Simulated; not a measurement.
Lu3+, configuration [Xe] 4f12 5d2 (not the ground configuration). All-electron calculation, Dirac Kohn-Sham, PBEsol, spin-unpolarised, spherical densities, finite nucleus; open shells are shared between the two j in proportion to 2j + 1; Fermi nuclear charge, rms radius 5.37 fm. Program: a radial shooting solver on a logarithmic mesh with Libxc functionals.

Normalised radial functions P(r) = r R(r) (large component), r in bohr:

```
   r/bohr * 5p3/2, o 4f5/2, + 6p1/2 (the largest magnitude, 1.25, reaches the edge; | marks zero, & curves that meet)
0.0008222                             &
 0.001114                             &
  0.00151                             &
 0.002047                             &
 0.002774                             &
 0.003759                             &
 0.005095                             &
 0.006905                             &*
 0.009284                             o&
  0.01258                             o+*
  0.01705                             o+ *
  0.02311                             o + *
  0.03132                             o +  *
  0.04245                             o +  *
  0.05753                             |&  *
  0.07796                             +*o
   0.1057                          *+ |   o
   0.1432                      *   +  |      o
   0.1941                       *   + |            o
    0.263                             | &                 o
   0.3565                             |   +     *              o
   0.4831                             |  +     *                 o
   0.6547                          &  |                       o
   0.8874            *         +      |                o
    1.193       *                +    |          o
    1.617            *                | +  o
    2.191                     *       | o        +
     2.97                          *  |o            +
    4.025                             &         +
    5.455                             &   +
    7.393                             &+
    10.02                             &
```

5p3/2: eigenvalue -62.912 eV, 3 radial nodes at r = 0.0855, 0.247, 0.617 bohr, <r> = 1.34 bohr, 90 % of the charge inside 1.96 bohr. 4f5/2: eigenvalue -53.153 eV, 0 radial nodes, <r> = 0.657 bohr, 90 % of the charge inside 1.10 bohr. 6p1/2 (empty): eigenvalue -20.460 eV, 4 radial nodes at r = 0.0779, 0.230, 0.564, 1.49 bohr, <r> = 3.17 bohr, 90 % of the charge inside 4.53 bohr.

Cost: the run behind this took 0.2 s on one thread (processor not recorded).
